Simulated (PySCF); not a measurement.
## Property card for `CS[SiH2]/C=N\C`

Species: C3H9NSSi.
Numbering: `[CH3:1]/[N:2]=[CH:3]\[SiH2:4][S:5][CH3:6]` (hydrogens: H7, H8, H9 on C1; H10 on C3; H11, H12 on Si4; H13, H14, H15 on C6)

Some functional groups and rings: Si–H bond and C–Si bond.

From GFN2-xTB geometry:

```
Point group of the GFN2-xTB geometry                  : C1
Rotational constants A, B, C of the GFN2-xTB geometry : 4.754, 1.184, 1.046 GHz
```

From PBE0/def2-SVPD ground state and vertical TDDFT (core frozen in the response) (PySCF):

```
Dipole moment                                                     : 2.19 D
HOMO energy                                                       : -6.90 eV
LUMO energy                                                       : -1.20 eV
HOMO–LUMO gap                                                     : 5.70 eV
Lowest singlet excitation                                         : 3.92 eV (317 nm, f = 0.000)
Strongest line among the 8 lowest singlet transitions             : S5 at 6.32 eV (196 nm, f = 0.048)
Lowest triplet excitation (Tamm–Dancoff)                          : 3.11 eV
Static isotropic polarisability                                   : 94.3 au
Electronic spatial extent ⟨r²⟩ about the centre of nuclear charge : 1167 bohr²
```

Monoisotopic mass from the formula: 119.0225 u.

The vertical singlet–triplet gap S1 − T1 is 0.81 eV (TDDFT singlet less Tamm–Dancoff triplet). The principal polarisabilities are 75.7, 90.1 and 117.3 au; their mean is the isotropic value. The dipole equals about 7.3 × 10⁻³⁰ C·m (1 D = 3.33564 × 10⁻³⁰ C·m). The largest Löwdin shares of the HOMO are 0.61 on S5, 0.09 on C6, 0.09 on Si4 and 0.08 on N2. The largest Löwdin shares of the LUMO are 0.29 on N2, 0.28 on C3, 0.17 on Si4 and 0.07 on S5. With B = h/(8π²I), that is 505.379 GHz u Å² over I, the principal moments of inertia are 106.3, 426.7 and 483.1 u Å² (most abundant isotopes). S1 lies 1.78 eV below the HOMO–LUMO gap.

One conformer (not necessarily the lowest) at the GFN2-xTB geometry, without solvent, vibrations or thermal averaging.

For the TDDFT job (PBE0/def2-SVPD), time: 41 s of wall time. Hardware: x86-64 server, one thread, on a shared host.

Conformer computed: `[CH3:1]/[N:2]=[CH:3]\[SiH2:4][S:5][CH3:6]`: N2–C3–Si4–S5 67°, C3–Si4–S5–C6 171°.
